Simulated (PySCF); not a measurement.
Series Al-XY, Y = methyl, computed as singlets and as triplets. Gas-phase values, no solvent. One relaxed conformer stands for each flexible species; it need not be the lowest. Strings in code marks are SMILES.

Calculation: PBE0-D3(BJ)/def2-TZVPD run with PySCF. 

| species | HOMO (eV) |
|---|---|
| X = chloro, multiplicity 1 (`[CH3][Al-][Cl]` (lower singlet)) | -0.10 |
| X = silyl, multiplicity 1 (`[CH3][Al-][SiH3]` (lower singlet)) | -0.06 |
| X = cyano, multiplicity 1 (`[CH3][Al-][C]#N` (lower singlet)) | -0.32 |
| X = formyl, multiplicity 1 (`[CH]([Al-][CH3])=O` (lower singlet; C–Al–C–O torsion 105°)) | … |
| X = isocyano, multiplicity 1 (`[C-]#[N+][Al-][CH3]` (lower singlet)) | -0.28 |

Task: Some entries are withheld; supply them.

Result: 
- X = formyl, multiplicity 1 (`[CH]([Al-][CH3])=O` (lower singlet; C–Al–C–O torsion 105°)), HOMO (eV): -0.01
